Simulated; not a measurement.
Reaction (ligand exchange at a Zn–C bond): `[F][Zn][CH2][SeH]` + CH₃OH → `C[O][Zn][F]` + `C[SeH]`

Gas-phase electronic energies from the program, PBE0-D4/def2-TZVP geometries. CBS: MP2 limit from def2 TZ/QZ plus the TZ coupled-cluster correction, frozen cores. This one scheme is used for every species. Functionals use def2-TZVPP. B3LYP here is the variant with VWN-RPA as its local correlation; programs differ in this. HSE06 is defined as in plane-wave codes. For Se outer-core shells are correlated without core-valence functions, which leaves a few kJ/mol of doubt a bond. Scalar relativity is left out up to krypton. Each species was taken in one conformer, which may not be the lowest.

`[F][Zn][CH2][SeH]`:

Cartesian coordinates in Å:
```
F -2.996 1.575 0.050
Zn -1.441 0.794 -0.123
C 0.266 -0.056 -0.351
Se 0.871 -0.788 1.354
H 0.172 -0.859 -1.081
H 0.988 0.678 -0.709
H 2.141 -1.345 0.860
```

CH₃OH:

```xyz
6

C     0.354   -0.034   -0.010
O    -0.892    0.425    0.461
H     1.120    0.407    0.629
H     0.552    0.277   -1.043
H     0.448   -1.126    0.051
H    -1.582    0.050   -0.089
```

`C[O][Zn][F]`:

Cartesian coordinates in Å:
```
C -0.036 0.955 -0.462
O 0.549 0.162 0.537
Zn 0.168 -1.522 0.860
F -0.117 -3.186 1.280
H 0.144 0.566 -1.473
H -1.120 1.071 -0.332
H 0.411 1.953 -0.409
```

`C[SeH]`:

Z-matrix (Å, degrees):
```
C
Se 1 1.949
H 1 1.088 2 110.6
H 1 1.087 2 110.6 3 -123.3
H 1 1.089 2 106.0 3 118.4
H 2 1.468 1 95.4 3 61.7
```

```tsv
level	ΔE (kJ/mol)	difference from CCSD(T)/CBS
LDA (SPW92)	-18.2	10.0
PBE-D4	-22.0	6.2
revPBE-D4	-23.4	4.8
BLYP-D4	-30.5	-2.3
r2SCAN-D4	-29.1	-0.9
B97M-V	-33.3	-5.1
PBE0-D4	-21.6	6.6
B3LYP-D4	-29.3	-1.1
r2SCAN0-D4	-26.8	1.4
HSE06-D4	-21.7	6.5
BHLYP-D4	-30.9	-2.7
CAM-B3LYP-D4	-31.6	-3.4
ωB97X-V	-29.9	-1.7
ωB97M-V	-24.2	4.0
B2PLYP	-31.8	-3.6
PBE-QIDH	-25.7	2.5
PBE	-23.2	5.0
revPBE	-24.5	3.7
BLYP	-32.8	-4.6
r2SCAN	-29.4	-1.2
PBE0	-22.7	5.5
r2SCANh	-28.3	-0.1
r2SCAN0	-27.1	1.1
BHLYP	-33.8	-5.6
CAM-B3LYP	-32.8	-4.6
HF/def2-SVP	-45.3	-17.1
MP2/def2-SVP	-36.3	-8.1
CCSD/def2-SVP	-39.4	-11.2
CCSD(T)/def2-SVP	-37.7	-9.5
HF/def2-TZVPP	-43.7	-15.5
MP2/def2-TZVPP	-26.1	2.1
SCS-MP2/def2-TZVPP	-31.6	-3.4
CCSD/def2-TZVPP	-30.5	-2.3
CCSD(T)/def2-TZVPP	-28.4	-0.2
HF/def2-QZVPP	-47.7	-19.5
MP2/def2-QZVPP	-27.3	0.9
SCS-MP2/def2-QZVPP	-32.9	-4.7
HF/CBS(def2)	-48.3	-20.1
MP2/CBS(def2)	-25.8	2.4
CCSD/CBS(def2)	-30.2	-2.0
CCSD(T)/CBS	-28.2	0
```

Largest T1 diagnostic among the species: 0.017.

At CCSD(T), def2-SVP lies −9.5 kJ/mol from the extrapolated value and def2-TZVPP −0.2 kJ/mol. In def2-TZVPP, CCSD(T) changes the Hartree–Fock value by +15.3 kJ/mol (the triples alone add +2.1 kJ/mol) and MP2 changes it by +17.6 kJ/mol.

CCSD(T)/CBS has its own doubt, a few kJ/mol and more with outer-core shells, so smaller differences from it don't rank the levels.

Wall times of runs on species here (6 to 7 atoms): CCSD(T)/def2-SVP single point (2 runs), 0.55 to 1.3 s each on 2 threads; PBE-D4/def2-TZVPP single point (4 runs), 1.4 to 8 s each on 2 to 4 threads; B3LYP-D4/def2-TZVPP single point (4 runs), 1.6 to 22 s each on 2 to 4 threads; wB97X-V/def2-TZVPP single point (4 runs), 4 s to 1.7 min each on 2 to 4 threads; CCSD(T)/def2-TZVPP single point (2 runs), 6.5 to 17 s each on 2 threads; CCSD(T)/def2-QZVPP single point, 87 s on 2 threads. The processor wasn't recorded. The program was a development build.
